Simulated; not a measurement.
Gas-phase electronic energies from the program, PBE0-D4/def2-TZVP geometries. CBS: MP2 limit from def2 TZ/QZ plus the TZ coupled-cluster correction, frozen cores. This one scheme is used for every species. DFT in def2-TZVPP. Each species was taken in one conformer, which may not be the lowest.

`C[SiH2]NCF` + `[F][AlH][SH]` → `C[S][AlH][F]` + `FCN[SiH3]`  (substitution at a C–Si bond)

```tsv
level	ΔE (kJ/mol)
PBE0-D4	66.0
ωB97M-V	68.6
PBE	62.6
SCS-MP2/def2-TZVPP	65.1
CCSD/def2-TZVPP	68.9
CCSD(T)/def2-TZVPP	68.2
HF/def2-QZVPP	63.2
SCS-MP2/def2-QZVPP	64.6
```

**Question.** What does CCSD(T)/CBS give? (Estimate.)

**Answer.** Computed: +67.1 kJ/mol. The listed levels differ from it by -1.1, 1.5, -4.5, -2.0, 1.8, 1.1, -3.9, -2.5 kJ/mol.

Largest T1 diagnostic among the species: 0.012.

In def2-TZVPP, CCSD(T) changes the Hartree–Fock value by +4.8 kJ/mol (the triples alone add −0.8 kJ/mol) and MP2 changes it by +5.4 kJ/mol.

CCSD(T)/CBS has its own doubt, a few kJ/mol and more with outer-core shells, so smaller differences from it don't rank the levels.

Wall-clock times of runs on species here: CCSD(T)/def2-QZVPP single point (2 runs), 6.5 s to 4.3 min each. They ran on 2 threads (processor not recorded), plus one NVIDIA H100 GPU for one of the runs. Some shared GPUs; development build.
